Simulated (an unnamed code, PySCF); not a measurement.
Complex: NH3 (SMILES N) (first 4 atoms) with CHF3 (SMILES FC(F)F); geometry from B3LYP-D3(BJ)/def2-TZVP, rigid monomers moved along the line of their centres of mass till N1···H9 is 2.60 Å.
(charge 0, multiplicity 1):
```tsv
atom	x (Å)	y (Å)	z (Å)
N	-0.0733	-0.1000	0.0294
H	0.7195	-0.6063	-0.3493
H	-0.9114	-0.5810	-0.2784
H	-0.0779	0.8174	-0.4029
F	1.2990	0.4996	4.1292
C	0.0759	0.1223	3.7133
F	-0.8138	1.0191	4.1775
F	-0.2037	-1.0676	4.2766
H	0.0352	0.0586	2.6238
```

Interaction energies are E(AB) − E(A) − E(B) at the monomers' geometry in the complex; basis-set methods are counterpoise corrected.

Cores are frozen in the correlated methods. CBS(a, b) extrapolates the correlation energy as X⁻³ and adds the Hartree–Fock energy of set b.

Programs: unnamed code; PySCF for the dispersion terms. Each number belongs to the level named beside it.

PBE/def2-TZVPPD gives -3.70 kcal/mol for the interaction energy.

**Question.** Where do these levels fall relative to PBE: PBE-D3(BJ)/def2-TZVPPD, r2SCAN/def2-TZVPPD, B3LYP/def2-TZVPPD, wB97M-V/def2-TZVPPD, MP2/CBS(aug-cc-pVDZ, aug-cc-pVTZ), MP2/CBS(aug-cc-pVDZ, aug-cc-pVTZ) + ΔCCSD(T)/aug-cc-pVDZ.

**Answer.** PBE-D3(BJ)/def2-TZVPPD -0.42; r2SCAN/def2-TZVPPD 0.21; B3LYP/def2-TZVPPD 0.22; wB97M-V/def2-TZVPPD -0.30; MP2/CBS(aug-cc-pVDZ, aug-cc-pVTZ) -0.28; MP2/CBS(aug-cc-pVDZ, aug-cc-pVTZ) + ΔCCSD(T)/aug-cc-pVDZ -0.31 kcal/mol. 2 of 6 lie above PBE; the widest gap is to PBE-D3(BJ)/def2-TZVPPD.
